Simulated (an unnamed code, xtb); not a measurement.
**Relative energy of two structures of CH3GeInO**

We compare a, a singlet given by its coordinates, with b, a singlet given by its coordinates. Both are isolated molecules in the gas phase, relaxed with PBE0-D3(BJ)/def2-SVP.

a (Å):

```yaml
atoms:
  - { symbol: C, position_ang: [1.1089, -0.0169, 0.1817] }
  - { symbol: Ge, position_ang: [-0.2203, -1.1768, 0.0359] }
  - { symbol: In, position_ang: [-3.3710, 0.4521, -1.0183] }
  - { symbol: O, position_ang: [-1.8452, -0.7811, -0.4377] }
  - { symbol: H, position_ang: [0.9823, 1.0478, -0.0238] }
  - { symbol: H, position_ang: [2.0970, -0.3675, 0.4878] }
  - { symbol: H, position_ang: [-0.0999, -2.6794, 0.3111] }
```

Close contacts (Å): C1–Ge2 1.77, Ge2–O4 1.74, In3–O4 2.05, C1–H5 1.09, C1–H6 1.09, Ge2–H7 1.53.

b (Å):

```yaml
atoms:
  - { symbol: C, position_ang: [-2.7871, 0.0949, 1.5356] }
  - { symbol: Ge, position_ang: [-2.7691, 0.9059, -0.2859] }
  - { symbol: In, position_ang: [-3.5088, 3.0266, 1.9225] }
  - { symbol: O, position_ang: [-3.9466, 0.8988, 1.3841] }
  - { symbol: H, position_ang: [-2.1084, 0.4023, 2.3487] }
  - { symbol: H, position_ang: [-3.0269, -0.9762, 1.6048] }
  - { symbol: H, position_ang: [-2.0751, 2.3084, 0.3626] }
```

Close contacts (Å): C1–Ge2 1.99, C1–O4 1.42, Ge2–In3 3.15, Ge2–O4 2.04, In3–O4 2.24, C1–H5 1.10, C1–H6 1.10, Ge2–H7 1.69, In3–H7 2.24.

**Question.** Estimate which is lower in electronic energy at CCSD(T)/def2-SVP + ΔMP2/def2-TZVPP, and by roughly how much.

**Answer.** The CCSD(T)/def2-SVP + ΔMP2/def2-TZVPP calculation puts structure a lower, by 7.9 kcal/mol.

How the difference moves with the method:

```csv
level,geometry,E(b) − E(a) (kcal/mol),departure from the last row (kcal/mol),"job, with rough time for the two"
PBE0-D3(BJ)/def2-SVP,PBE0-D3(BJ)/def2-SVP,+0.1,−7.8,"optimisation, 95 s"
HF/def2-SVP,PBE0-D3(BJ)/def2-SVP,+12.7,+4.9,part of the CCSD(T) run
MP2/def2-SVP,PBE0-D3(BJ)/def2-SVP,+10.3,+2.4,part of the CCSD(T) run
CCSD(T)/def2-SVP,PBE0-D3(BJ)/def2-SVP,+7.4,−0.5,single point
CCSD(T)/def2-SVP + ΔMP2/def2-TZVPP,PBE0-D3(BJ)/def2-SVP,+7.9,,"single point, 37 s"
```

PBE0-D3(BJ)/def2-SVP finds them nearly level. The largest departure from CCSD(T)/def2-SVP + ΔMP2/def2-TZVPP is that of PBE0-D3(BJ)/def2-SVP, 7.8 kcal/mol. Levels run at GFN2-xTB geometries aren't shown. The last row adds to CCSD(T) the change of the MP2 difference between the two basis sets, here +0.5 kcal/mol.

With harmonic frequencies from PBE0-D3(BJ)/def2-SVP (ideal gas, rigid rotor, one conformer each, 298.15 K, 1 atm): on the last row, ΔE + ΔZPE = +9.1 kcal/mol. A mode under 50 cm⁻¹ makes harmonic enthalpies and free energies unreliable, so none is given.

The correlated steps freeze 15 core orbitals; the filled d shell of Ge and In is correlated, in a basis made for valence electrons. Atoms past krypton carry core potentials in the def2 sets and no spin–orbit term is included. Codes used: unnamed code; the last row on 2 threads of Arm Neoverse V1 on a shared host.

Time and hardware: 14 timed runs behind this (inputs of 7 atoms), on 2 threads of Arm Neoverse V1. The machines were shared, so the times are rough. The unnamed code was a development build.
